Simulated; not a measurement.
The numbers below are computed, except where a source is named.
All-electron atom: In III in [Kr] 4d10 5s1.

Level of theory: Dirac Kohn-Sham, PBEsol, spin-unpolarised, spherical densities, finite nucleus; Fermi nuclear charge, rms radius 4.6156 fm (a radial shooting solver on a logarithmic mesh with Libxc functionals).

Energy parts (eV):
total: -159989.025
kinetic: 168090.119
electron-nucleus: -387484.347
Hartree: 63670.865
exchange-correlation: -4265.663

Orbitals (lengths in bohr, moments of r in powers of bohr; <r^-3> diverges for s and p1/2):
orbital  occ.  eigenvalue (eV)  <r^-3>      <r^4>
1s1/2       2        -27738.54       -  3.723e-06
2s1/2       2        -4167.741       -  0.0006510
2p1/2       2        -3888.596       -  0.0004209
2p3/2       4        -3677.891    4017  0.0004914
3s1/2       2        -805.3072       -    0.02960
3p1/2       2        -692.6134       -    0.02890
3p3/2       4        -654.5559   738.9    0.03265
3d3/2       4        -455.0011   115.3    0.02841
3d5/2       6        -447.2007   107.9    0.02953
4s1/2       2        -137.5099       -     0.9943
4p1/2       2        -100.6840       -      1.348
4p3/2       4         -94.0098   129.4      1.543
4d3/2       4         -37.0525   13.30      4.727
4d5/2       6         -36.1772   12.29      4.995
5s1/2       1         -23.6794       -      56.55

The highest occupied level is 5s1/2 at -23.679 eV. For comparison, the ionisation energy in NIST's Atomic Spectra Database is 28.044 eV (measured). In exact Kohn-Sham theory the highest level is minus the ionisation energy, but local and semilocal functionals leave it too shallow, through self-interaction and a potential that decays too fast; potentials with the right tail come closer.

Beside tabulated values, note that spin-unpolarised runs miss the spin-polarisation part of the exchange energy of open shells.

Cost: the run behind this took 0.12 s (wall time) on one thread (processor not recorded).
